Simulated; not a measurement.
Mo3+, 39 electrons, occupied as [Ar] 3d10 4s2 4p5.75 4d3 5s0.25 (fractional occupations, a model configuration). Calculated with a radial shooting solver on a logarithmic mesh with Libxc functionals: scalar-relativistic Kohn-Sham, PBE, spin-polarised, spherical densities, finite nucleus; open shells are filled with parallel spins first (spin-orbit coupling, left out, can overturn this in heavy ions); Fermi nuclear charge, rms radius 4.4091 fm.

Unscreened Slater integrals over Kohn-Sham orbitals (cm^-1). They are taken over the spin-up orbitals.

integral    value
F0(5s,5s)   74168
F0(5s,4d)   87517
G2(5s,4d)   17436
F0(5s,4p)   91568
G1(5s,4p)  7740.0
F0(5s,4s)   92754
G0(5s,4s)  5101.3
F0(4d,4d)  125460
F2(4d,4d)   63818
F4(4d,4d)   41976
F0(4d,4p)  140610
F2(4d,4p)   69625
G1(4d,4p)   86784
G3(4d,4p)   53166
F0(4d,4s)  145230
G2(4d,4s)   62622
F0(4p,4p)  163380
F2(4p,4p)   86263
F0(4p,4s)  170990
G1(4p,4s)  116220
F0(4s,4s)  179950

Derived for the open shells (J is the average intra-shell exchange parameter used in DFT+U). 4p: J = F2/5 = 17250 cm^-1. 4d: Racah B = F2/49 - 5 F4/441 = 826.5 cm^-1, C = 35 F4/441 = 3331 cm^-1, C/B = 4.03, F4/F2 = 0.658, J = (F2 + F4)/14 = 7557 cm^-1.

Run time: the calculation behind this took 0.19 s (wall time) on one thread (processor not recorded).
